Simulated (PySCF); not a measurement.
**A survey of ¹⁵N NMR shifts**

Computed data (PySCF 2.14.0 with density-fitted response routines): GFN2-xTB structure, shieldings: GIAO PBE0/pcSseg-1. No solvent model, no relativistic terms, single conformer, fast rotation and ring inversion assumed for equivalent nuclei.

Shieldings were converted by a linear fit to measured shifts: ¹⁵N (scatter 6.3 ppm rms vs CH3NO2, solution or neat liquid). Occasional misses reach two or three times the rms, and more in compound classes unlike the fitted ones.

Give the ¹⁵N shifts of `CC[Si](N)(F)F`, `COC/C(C#N)=C\CO`, `C#CC(/C=N\C)=C\N(C)C`, `CCC(C)(C)n1nncc1F`.

Answers


| compound | environment | δ (ppm) |
| --- | --- | --- |
| CC[Si](N)(F)F | nitrogen bonded to Si, 2 H | -370.7 |
| COC/C(C#N)=C\CO | nitrile nitrogen | -103.6 |
| [CH:1]#[C:2][C:3](/[CH:4]=[N:5]\[CH3:6])=[CH:7]\[N:8]([CH3:9])[CH3:10] | N5: imine nitrogen | -73.4 |
| [CH:1]#[C:2][C:3](/[CH:4]=[N:5]\[CH3:6])=[CH:7]\[N:8]([CH3:9])[CH3:10] | N8: enamine nitrogen | -303.5 |
| [CH3:1][CH2:2][C:3]([CH3:4])([CH3:5])[n:6]1[n:7][n:8][cH:9][c:10]1[F:11] | N8: pyridine-type nitrogen of an azole | -41.9 |
| [CH3:1][CH2:2][C:3]([CH3:4])([CH3:5])[n:6]1[n:7][n:8][cH:9][c:10]1[F:11] | N7: pyridine-type nitrogen of an azole | -43.8 |
| [CH3:1][CH2:2][C:3]([CH3:4])([CH3:5])[n:6]1[n:7][n:8][cH:9][c:10]1[F:11] | N6: pyrrole-type ring nitrogen | -150.0 |

Timing: 4 timed runs behind this (PBE0/pcSseg-1 NMR shielding; inputs of 13 to 23 atoms) needed 13 to 96 s of wall time each, on one thread of various AMD EPYC, Arm Neoverse and Intel Xeon processors (where recorded). Some hosts were shared with other jobs, which can slow a run.
